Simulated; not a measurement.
Results of a calculation; reference values are marked as such.
No2+, configuration [Rn] 5f14 (the NIST ground configuration). Level of theory: scalar-relativistic Kohn-Sham, LB94 model potential, spin-unpolarised, spherical densities, finite nucleus; Fermi nuclear charge, rms radius 5.9 fm (estimated from 0.836 A^(1/3) + 0.57 fm) (a radial shooting solver on a logarithmic mesh with Libxc functionals).

Radial electron density D(r) = 4 pi r^2 rho(r):

```
   r/bohr * D(r) (the largest magnitude, 207, reaches the edge; | marks zero)
  0.00184 |                   *
 0.002454 |                         *
 0.003299 |                               *
 0.004436 |                                    *
 0.005916 |                                       *
 0.007954 |                                       *
  0.01061 |                                     *
  0.01426 |                                  *
  0.01918 |                                     *
  0.02558 |                                               *
  0.03439 |                                                      *
  0.04586 |                                                  *
  0.06166 |                                           *
   0.0829 |                                                *
   0.1106 |                                                     *
   0.1487 |                                       *
   0.1983 |                                   *
   0.2666 |                                       *
   0.3584 |                       *
    0.478 |              *
   0.6427 |             *
   0.8572 |         *
    1.152 |    *
    1.549 |  *
    2.067 |*
    2.779 *
    3.706 *
    4.982 *
```

D(r) has 5 maxima, at r = 0.00683, 0.0361, 0.103, 0.248, 0.561 bohr, and minima at 0.0145, 0.0642, 0.179, 0.506 bohr, inside which lie 1.80, 10.71, 30.32, 63.76 electrons.

Run time: the calculation behind this took 0.85 s (wall time) on one thread (processor not recorded).
